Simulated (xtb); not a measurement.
xtb input (GFN1-xTB):

```bash
xtb mol.xyz --gfn 1 --opt tight --chrg 0 --uhf 1
```
mol.xyz:
```
3

C     -0.03474644    -0.01975027    -1.05084796
S     -0.03139027    -0.00932647     0.50594900
H      0.71072294     0.26772505    -1.79009618
```

Output:

```
           -------------------------------------------------
          |                Calculation Setup                |
           -------------------------------------------------

           -------------------------------------------------
          |                 G F N 1 - x T B                 |
           -------------------------------------------------

        Reference                      10.1021/acs.jctc.7b00118
      * Hamiltonian:
        H0-scaling (s, p, d)           1.850000    2.250000    2.000000
        zeta-weighting                 0.000000
      * Dispersion:
        s8                             2.400000
        a1                             0.630000
        a2                             5.000000
        s9                             0.000000
      * Repulsion:
        kExp                           1.500000
        rExp                           1.000000
      * Coulomb:
        alpha                          2.000000
        third order                    atomic
        anisotropic                    false
      * Halogen bond correction:
        rad-scale                      1.300000
        damping                        0.440000

          ...................................................
          :                      SETUP                      :
          :.................................................:
          :  # basis functions                  16          :
          :  # atomic orbitals                  15          :
          :  # shells                            7          :
          :  # electrons                        11          :
          :  # halogen bonds                     0          :
          :  max. iterations                   250          :
          :  Hamiltonian                  GFN1-xTB          :
          :  restarted?                      false          :
          :  GBSA solvation                  false          :
          :  PC potential                    false          :
          :  electronic temp.          300.0000000     K    :
          :  accuracy                    1.0000000          :
          :  -> integral cutoff          0.2500000E+02      :
          :  -> integral neglect         0.1000000E-07      :
          :  -> SCF convergence          0.1000000E-05 Eh   :
          :  -> wf. convergence          0.2000000E-04 e    :
          :  Broyden damping             0.4000000          :
          :  net charge                          0          :
          :  unpaired electrons                  1          :
          ...................................................

 iter      E             dE          RMSdq      gap      omega  full diag
   1     -6.2713199 -0.627132E+01  0.660E+00    0.83       0.0  T
   2     -6.2732445 -0.192461E-02  0.391E+00    0.81       1.0  T
   3     -6.2734416 -0.197072E-03  0.292E-01    0.79       1.0  T
   4     -6.2734620 -0.204179E-04  0.196E-01    0.79       1.0  T
   5     -6.2735450 -0.829286E-04  0.325E-02    0.79       1.8  T
   6     -6.2735481 -0.314591E-05  0.131E-03    0.79      44.0  T
   7     -6.2735481 -0.235606E-08  0.340E-04    0.79     170.0  T
[...]
      -------------------------------------------------------------
                  HL-Gap            0.0278977 Eh            0.7591 eV
             Fermi-level           -0.3662986 Eh           -9.9675 eV

 SCC (total)                   0 d,  0 h,  0 min,  0.002 sec
 SCC setup                      ...        0 min,  0.000 sec (  3.876%)
 Dispersion                     ...        0 min,  0.000 sec (  1.697%)
 classical contributions        ...        0 min,  0.000 sec (  0.383%)
 integral evaluation            ...        0 min,  0.001 sec ( 36.946%)
 iterations                     ...        0 min,  0.000 sec ( 15.322%)
 molecular gradient             ...        0 min,  0.001 sec ( 37.065%)
 printout                       ...        0 min,  0.000 sec (  4.077%)

         :::::::::::::::::::::::::::::::::::::::::::::::::::::
         ::                     SUMMARY                     ::
         :::::::::::::::::::::::::::::::::::::::::::::::::::::
         :: total energy              -6.213974444826 Eh    ::
         :: gradient norm              0.000135554685 Eh/a0 ::
         :: HOMO-LUMO gap              0.759134342976 eV    ::
         ::.................................................::
         :: SCC energy                -6.272748105654 Eh    ::
         :: -> electrostatic           0.000970265539 Eh    ::
         :: repulsion energy           0.059257198293 Eh    ::
         :: dispersion energy         -0.000483537465 Eh    ::
         :: halogen bond corr.         0.000000000000 Eh    ::
         :: add. restraining           0.000000000000 Eh    ::
         :: total charge               0.000000000000 e     ::
         :::::::::::::::::::::::::::::::::::::::::::::::::::::

           -------------------------------------------------
          |                Property Printout                |
           -------------------------------------------------

    * Orbital Energies and Occupations

         #    Occupation            Energy/Eh            Energy/eV
      -------------------------------------------------------------
         1        2.0000           -0.8769579             -23.8632
         2        2.0000           -0.6061240             -16.4935
         3        2.0000           -0.5291757             -14.3996
         4        2.0000           -0.4783989             -13.0179
         5        2.0000           -0.4699285             -12.7874
         6        1.0000           -0.3410545              -9.2806 (HOMO)
         7        0.0000           -0.3131568              -8.5214 (LUMO)
         8                         -0.1417927              -3.8584
         9                         -0.0900402              -2.4501
        10                         -0.0477522              -1.2994
        11                         -0.0476971              -1.2979
        12                         -0.0185526              -0.5048
        13                          0.0080455               0.2189
        14                          0.3454207               9.3994
        15                          0.6737163              18.3328
      -------------------------------------------------------------
                  HL-Gap            0.0278977 Eh            0.7591 eV
             Fermi-level           -0.3662986 Eh           -9.9675 eV

  Mulliken/CM5 charges         n(s)   n(p)   n(d)
     1C     0.01063 -0.01751   1.204  2.786  0.000
     2S    -0.05326 -0.07838   1.920  4.095  0.039
     3H     0.04262  0.09589   0.957  0.000  0.000

Wiberg/Mayer (AO) data.
largest (>0.10) Wiberg bond orders for each atom

 ---------------------------------------------------------------------------
     #   Z sym  total        # sym  WBO       # sym  WBO       # sym  WBO
 ---------------------------------------------------------------------------
     1   6 C    3.405 --     2 S    2.416     3 H    0.990
     2  16 S    2.440 --     1 C    2.416
     3   1 H    1.014 --     1 C    0.990
 ---------------------------------------------------------------------------

Topologies differ in total number of bonds
Writing topology from bond orders to xtbtopo.mol

 dipole moment from electron density (au)
     X       Y       Z
   0.3342   0.1299  -0.1494  total (Debye):    0.987

           -------------------------------------------------
          |                Geometry Summary                 |
           -------------------------------------------------

      molecular mass/u    :       45.0834641
   center of mass at/Å    :       -0.0164551      -0.0061867       0.0434750
  moments of inertia/u·Å² :        0.5155757E+00   0.2495612E+02   0.2547170E+02
rotational constants/cm⁻¹ :        0.3269672E+02   0.6754909E+00   0.6618182E+00

 * 1 selected distances

     #   Z          #   Z                                           value/Å
Note: The following floating-point exceptions are signalling: IEEE_DENORMAL
normal termination of xtb
     1   6 C        2  16 S                                       1.5640368 (max)

 * 1 distinct bonds (by element types)

   Z      Z             #   av. dist./Å        max./Å        min./Å
   6 C   16 S           1     1.5640368     1.5640368     1.5640368

optimized geometry written to: xtbopt.xyz

           -------------------------------------------------
          | TOTAL ENERGY               -6.213974444826 Eh   |
          | GRADIENT NORM               0.000135554685 Eh/α |
          | HOMO-LUMO GAP               0.759134342976 eV   |
           -------------------------------------------------

------------------------------------------------------------------------
------------------------------------------------------------------------
 total:
 SCF:
 ANC optimizer:
```
